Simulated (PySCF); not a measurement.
Compound: C₂H₇F₅Ge₂Si.
Geometry (PBE0-D3(BJ)/def2-SVP, Å), atoms numbered from 1 in this order:
```xyz
17
C2H7F5Ge2Si angstrom
F     -3.3439    0.2109    0.8589
C     -2.6727   -0.7962    0.3101
F     -2.9258   -1.9003    0.9955
F     -3.1053   -0.9608   -0.9387
C     -1.1738   -0.4742    0.2996
F     -0.8059   -0.2631    1.5893
F     -0.5286   -1.5905   -0.1302
Si    -0.6189    1.0311   -0.7991
Ge     1.6203    1.4387   -0.1119
Ge     2.7865   -0.6626    0.1988
H     -0.7163    0.5899   -2.2193
H     -1.5525    2.1642   -0.5403
H      2.3144    2.2934   -1.1907
H      1.5960    2.2463    1.1989
H      2.7020   -1.4924   -1.0930
H      4.2650   -0.3828    0.5246
H      2.1435   -1.4392    1.3567
```

Computed with PySCF at PBE0/pcSseg-1, non-relativistic, on one gas-phase PBE0-D3(BJ)/def2-SVP geometry that isn't relaxed in the solvent. The solvent is an IEF-PCM continuum (Bondi radii, 1.10 Å for H, scaled by 1.2). Specific hydrogen bonds and non-electrostatic terms are outside this model. Spin–orbit coupling is left out although an atom past zinc is present.

Gas phase at PBE0/pcSseg-1: HOMO -8.29 eV, LUMO -0.56 eV, dipole 1.94 D.

Task: What does the continuum do to the energy, the frontier levels and the dipole at PBE0/pcSseg-1 in chloroform and acetone?

Result: 
| solvent | ε | E(solvent) − E(gas) (kcal/mol) | polarisation term (kcal/mol) | distortion of the solute (kcal/mol) | HOMO (eV) | LUMO (eV) | dipole (D) |
| --- | --- | --- | --- | --- | --- | --- | --- |
| chloroform | 4.711 | -1.13 | -1.23 | 0.10 | -8.09 | -0.35 | 2.33 |
| acetone | 20.49 | -1.51 | -1.69 | 0.18 | -8.05 | -0.30 | 2.48 |

The first energy column is the sum of the next two and covers electrostatics alone. From chloroform to acetone the lowering changes by a factor 1.33, Onsager's factor (ε − 1)/(2ε + 1) by 1.30 and ε itself by 4.3.

Task: Which radius a makes the point-dipole formula ΔE = −[(ε − 1)/(2ε + 1)]·μ²/a³ give the value in acetone, with the gas-phase dipole?

Result: μ = 0.762 au and |ΔE| = 0.00240 Eh give a = 2.55 Å; the farthest nucleus lies 4.31 Å from the centroid of the nuclei, so such a sphere wouldn't even hold the nuclei. The formula assumes a rigid point dipole at the centre of a sphere.

Task: Give the dipole vector in the frame of the coordinates (D, pointing from negative to positive charge), gas and acetone.

Result: Gas (1.01, 1.37, -0.93), solvent (1.09, 1.83, -1.26). Its length changes by +28 % and its direction by 5°.

Task: Which ESP-fitted charges (PBE0/pcSseg-1) respond most in acetone (means over atoms taken as equivalent)?

Result: 
```tsv
atoms	environment	gas (e)	solvent (e)	change
Si8	SiH2 silicon	+0.202	+0.222	+0.020
C2	CF3 carbon	+0.557	+0.576	+0.019
C5	CF2 carbon	+0.047	+0.030	-0.017
Ge9	germanium bonded to Ge, Si and 2 H	+0.040	+0.056	+0.016
F6/F7	fluorine of a CF2 group	-0.133	-0.139	-0.006
Ge10	germanium bonded to Ge and 3 H	+0.078	+0.072	-0.006
F1/F3/F4	fluorine of a CF3 group	-0.170	-0.177	-0.007
H11/H12	Si–H hydrogen	-0.031	-0.027	+0.004
```

Task: How do the nuclear quadrupole coupling constants eQVzz/h respond in acetone?

Result: 
```csv
nucleus,Q (barn),gas (MHz),solvent (MHz),η gas,η solvent
73Ge at Ge9,-0.196,-12.53,-13.04,0.40,0.49
73Ge at Ge10,-0.196,-22.44,-20.07,0.22,0.13
```

Time and hardware: 3 timed runs behind this (PBE0/pcSseg-1 NMR shielding; inputs of 17 atoms) took 74 to 79 s of wall time each, on one thread of Arm Neoverse V2. The hosts were shared, so the times are rough.
